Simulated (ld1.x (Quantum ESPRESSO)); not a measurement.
# Building the TM potential for scandium (LDA (PZ), scalar-relativistic).

- Element: scandium (Sc)
- Generator: ld1.x (Quantum ESPRESSO) 7.5
- Type: norm-conserving Troullier–Martins (Kleinman–Bylander form)
- Functional: LDA (PZ)
- Relativity: scalar-relativistic
- Frozen core: [Ne]
- Valence charge: 11
- Reference configuration: 3s2 3p6 3d1 4s2 4p0
- Partial waves: 3p (bound): rc 1.10 bohr; 3d (bound): rc 2.95 bohr; 3s (bound): rc 1.30 bohr
- Local potential: the s channel
- Core correction: none

Occupied shells without a wave of their own: 4s. They enter only through the test configuration that unscreens the potential.

(1) Estimate the cutoffs (Ry, on a coarse ladder) from which the occupation-weighted sum of valence levels, in a spherical-Bessel basis at the reference potential, stays within 10 and 1 mRy of its value at 400 Ry.

(2) Does the potential have ghost states?

(3) Which valence shell sets the plane-wave cutoff?

(4) Tests: 3s2 3p6 3d1 4s1 4p0; 3s2 3p6 3d1 4s0 4p0; 3s2 3p6 3d0 4s0 4p0; 3s2 3p6 3d2 4s0 4p0; 3s2 3p6 3d1.5 4s1.5 4p0; 3s1 3p6 3d1 4s2 4p0; 3s2 3p6 3d1 4s1.5 4p0. Which has the largest error in its energy relative to the reference configuration, and how large is it?

## Answers

(1) 80 Ry and 140 Ry.

(2) No extra level below or beside the all-electron valence levels (p, d, s, f tested).

(3) 3s: its level needs 100 Ry to come within 1 mRy, against 80 Ry for 3p.

(4) 3s2 3p6 3d1 4s0 4p0, with -385 meV (all-electron minus pseudo) on +20.03 eV.

The run behind this took 2.8 s (wall time) on one thread (processor not recorded).
